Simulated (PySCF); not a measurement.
Job file and geometry (Å, from PBE0-D3(BJ)/def2-SVP) of an NMR shielding run on SMILES [Br][Zr+]1234([Br])([Br])<-[cH]5[cH]->1[cH]->2[cH-]->3[cH]->45, C$_{5}$H$_{5}$Br$_{3}$Zr, PySCF, GIAO B3LYP/pcSseg-1 Zr:def2-TZVP NMR shielding, core potentials past Kr, else non-relativistic, gas phase; density fitting, a coarse starting grid and PySCF grid level 2 are the driver's defaults:

```
$ OMP_NUM_THREADS=1 python probes_run.py task.json out

{"job": {"kind": "nmr", "xc": "B3LYP", "basis": {"default": "pcSseg-1", "Zr": "def2-TZVP"}, "pop": false}, "charge": 0, "multiplicity": 1}
Zr     0.082717     0.001047    -1.326936
C     -1.249962    -0.090796     0.763159
C     -0.504369     1.112851     0.823780
C      0.866713     0.772259     0.903740
C      0.968508    -0.643126     0.908552
C     -0.339026    -1.175806     0.826375
H     -2.332576    -0.170090     0.663466
H     -0.913323     2.121028     0.784928
H      1.701818     1.471673     0.933177
H      1.894742    -1.215389     0.944884
H     -0.601344    -2.231986     0.790645
Br     2.438753     0.001911    -2.162783
Br    -1.016134     1.968328    -2.405057
Br    -1.015946    -1.965726    -2.404709
```

**Question.** What does the program print?

**Answer.** 
```
coarse grid: 68464 points
cycle   1  E = -7960.1548497226  dE = -5.245e+00  |g| = 3.569e+00  |ddm| = 5.950e+00
cycle   2  E = -7957.7148562454  dE =  2.440e+00  |g| = 4.346e+00  |ddm| = 8.157e+00
cycle   3  E = -7962.5433444520  dE = -4.828e+00  |g| = 4.895e-01  |ddm| = 6.984e+00
cycle   4  E = -7962.5764173590  dE = -3.307e-02  |g| = 3.492e-01  |ddm| = 8.051e-01
cycle   5  E = -7962.6051398847  dE = -2.872e-02  |g| = 1.162e-01  |ddm| = 3.769e-01
cycle   6  E = -7962.6087178567  dE = -3.578e-03  |g| = 1.564e-02  |ddm| = 1.197e-01
cycle   7  E = -7962.6087487911  dE = -3.093e-05  |g| = 8.042e-03  |ddm| = 2.159e-02
cycle   8  E = -7962.6087615059  dE = -1.271e-05  |g| = 1.320e-03  |ddm| = 7.795e-03
cycle   9  E = -7962.6087617988  dE = -2.928e-07  |g| = 9.250e-04  |ddm| = 2.492e-03
final grid: 136528 points
cycle  10  E = -7962.6084374482  dE =  2.422e-07  |g| = 1.864e-03  |ddm| = 5.896e-03
cycle  11  E = -7962.6084343312  dE =  3.117e-06  |g| = 3.870e-03  |ddm| = 5.563e-03
cycle  12  E = -7962.6084383002  dE = -3.969e-06  |g| = 4.835e-04  |ddm| = 3.894e-03
cycle  13  E = -7962.6084383677  dE = -6.756e-08  |g| = 3.841e-05  |ddm| = 4.702e-04
cycle  14  E = -7962.6084383680  dE = -3.129e-10  |g| = 1.644e-05  |ddm| = 5.556e-05
converged SCF energy = -7962.6084383680

GIAO shielding tensors (ppm)
atom      isotropic    diamagn.    paramagn.     s11        s22        s33       span
  0 Zr         nan         nan         nan        nan        nan        nan        nan
  1 C       58.823     251.551    -192.727     -6.264     29.876    152.858    159.122
  2 C       55.795     251.486    -195.691    -15.769     28.932    154.221    169.990
  3 C       58.088     251.696    -193.608     -8.965     30.016    153.213    162.178
  4 C       57.412     251.679    -194.267    -11.217     29.967    153.487    164.703
  5 C       56.271     251.556    -195.286    -14.558     29.346    154.024    168.582
  6 H       25.002      30.883      -5.881     23.255     24.690     27.060      3.805
  7 H       24.446      31.173      -6.727     22.547     24.586     26.206      3.659
  8 H       24.860      30.933      -6.073     23.017     24.700     26.863      3.846
  9 H       24.727      31.000      -6.274     22.861     24.674     26.644      3.783
 10 H       24.521      31.133      -6.613     22.618     24.624     26.320      3.702
 11 Br    1580.222    3125.588   -1545.366    562.625   1751.526   2426.516   1863.892
 12 Br    1612.777    3125.389   -1512.612    607.895   1747.060   2483.376   1875.481
 13 Br    1597.728    3125.447   -1527.719    592.208   1742.228   2458.747   1866.538
```

**Question.** Turn these shieldings into chemical shifts. Referencing at the same level of theory: 13C (179.24 ppm) and 1H (31.38 ppm) against TMS; 79Br (2544.71 ppm) against HBr.

**Answer.** Averaging equivalent atoms: C 1/2/3/4/5: 122.0; H 6/7/8/9/10: 6.67; Br 11/12/13: 948 ppm. No reference was computed at this level for Zr. 

Zr is described by an effective core potential, so it has no shielding of its own here; spin–orbit effects on the atoms bonded to it, which can be large, are absent, and the values of these neighbours are rough. Relativistic effects, spin–orbit coupling among them, are left out; they matter for Br and for the light atoms bonded to it. The averaged Br atoms aren't alike in the static structure (σ from 1580 to 1613 ppm); the average presumes fast exchange among these sites.

Size and cost of the density-fitted run: 273 basis functions, 90 s wall time on 1 thread of an Arm Neoverse V2, shared host; peak memory 1.6 GiB.
